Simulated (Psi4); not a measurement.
Input for Psi4:
```
memory 2 GB

molecule {
0 1
N    -0.00000000   -0.00000000   -0.99436149
P     0.00000000    0.00000000    0.46403536
}

set {
  basis def2-tzvp
  freeze_core true
  mp2_type conv
  scf_type pk
  puream true
  d_convergence 1e-8
}

energy('mp2')
print_variables()
```

**Question.** Predict the MP2 correlation energy from MP2/def2-TZVP in Psi4.

**Answer.** -0.3398 Eh

**Question.** Predict the number of basis functions from MP2/def2-TZVP.

**Answer.** 68

**Question.** Estimate the total energy that MP2/def2-TZVP returns for this input.

**Answer.** -395.517185 Ha

**Question.** What is the computed nuclear repulsion energy (MP2/def2-TZVP)?

**Answer.** 38.0991 Eh
